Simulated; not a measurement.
Species: CH$_{2}$Cl$_{6}$GeSi, net charge 0, singlet state. SMILES: [CH2]([Si](Cl)(Cl)Cl)[Ge]([Cl])([Cl])[Cl]
Structure (B3LYP-D3(BJ)/def2-TZVP minimum search):
```xyz
11

Cl     1.5200    -1.4566     2.0625
Si     1.7745    -0.3644     0.3593
Cl     3.5569    -0.8884    -0.4974
Cl     1.8225     1.6214     0.8216
C      0.4090    -0.7272    -0.8439
Ge    -1.3282     0.0960    -0.5148
Cl    -2.8504    -1.0377    -1.5287
Cl    -1.3674     2.0965    -1.2929
Cl    -1.8436     0.1700     1.5659
H      0.7092    -0.3900    -1.8380
H      0.2491    -1.8061    -0.8846
```

Computed values are from the program. Valence correlation only, unless marked. Open shells are spin-unrestricted. No spin-orbit coupling. The frozen core is the preceding noble-gas configuration, with the filled d and f shells of earlier blocks. No relativistic terms. Basis-set limits of correlation are two-point, X^-3; Hartree-Fock from the larger set. [CCSD(T)-MP2]/basis is that difference in the basis named.

```json
{
  "atomisation energy De": "3745.3 kJ/mol at RI-MP2/CBS(def2-TZVPPD,def2-QZVPPD)+[CCSD(T)-MP2]/def2-TZVPPD",
  "total_energy": "-5162.8403 Eh at RI-MP2/CBS(def2-TZVPPD,def2-QZVPPD)+[CCSD(T)-MP2]/def2-TZVPPD",
  "dipole_moment": "1.64 D at CCSD(T)/def2-SVPD",
  "T1 diagnostic": "0.009 at CCSD/def2-TZVPPD"
}
```
